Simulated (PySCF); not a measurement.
## Finite-field polarisability of Kr²⁺ (krypton, charge +2)

[Ar] 3d10 4s2 4p4, high-spin 3P determinant. Calculation: PySCF 2.14, in aug-cc-pwCVDZ-PP with ECP10MDF (6s5p4d1f, 48 functions); a scalar-relativistic core potential. Frozen: 3s2 3p6 3d10. Energy changes in a uniform field (μhartree):

```tsv
axis	F (au)	HF	MP2	CCSD	CCSD(T)
x	0.0052	-100.149	-98.319	-98.019	-98.083
x	0.0104	-400.612	-393.293	-392.093	-392.353
y	0.0052	-101.563	-101.194	-101.489	-101.563
y	0.0104	-406.291	-404.821	-405.999	-406.298
```

By symmetry the remaining axis equals x.

Task: Derive α along x at CCSD(T) from the two fields.

Result: With ΔE = −αF²/2 − γF⁴/24, α = −(16 ΔE(F) − ΔE(2F))/(6F²) = 7.255 bohr³.

Task: And the mean polarisability at each level?

Result: The components xx, yy, zz at CCSD(T) are 7.255, 7.512, 7.255, the third axis being equal by symmetry to one of the two computed. Means: HF 7.442, MP2 7.343, CCSD 7.335, CCSD(T) 7.340 bohr³.

A double-zeta set is small for polarisabilities.
